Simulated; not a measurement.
Neutral curium, configuration [Rn] 5f7 6d1 7p2 (not the ground configuration). Calculated with a radial shooting solver on a logarithmic mesh with Libxc functionals: scalar-relativistic Kohn-Sham, r2SCAN, spin-polarised, spherical densities, finite nucleus; open shells are filled with parallel spins first (spin-orbit coupling, left out, can overturn this in heavy ions); meta-GGA in the generalised Kohn-Sham scheme; Fermi nuclear charge, rms radius 5.8153 fm.

Normalised radial functions P(r) = r R(r), r in bohr:

```
   r/bohr * 5f down (the largest magnitude, 0.942, reaches the edge; | marks zero)
0.0007287                             *
 0.001012                             *
 0.001404                             *
 0.001949                             *
 0.002728                             *
 0.003787                             *
 0.005257                             *
 0.007298                             *
  0.01013                             *
  0.01406                             *
  0.01952                             *
   0.0271                             *
  0.03762                             *
  0.05264                             |*
  0.07308                             |  *
   0.1014                             |     *
   0.1408                             |         *
   0.1955                             |             *
   0.2714                             |           *
   0.3767                             |  *
    0.523                *            |
    0.726    *                        |
    1.016  *                          |
     1.41        *                    |
    1.958                *            |
    2.718                       *     |
    3.773                          *  |
    5.237                            *|
     7.27                             *
    10.09                             *
    14.01                             *
```

5f down (empty): eigenvalue -5.597 eV, 1 radial node at r = 0.400 bohr, <r> = 1.25 bohr, 90 % of the charge inside 2.03 bohr.

The run behind this took 0.25 s of wall time on one thread (processor not recorded).
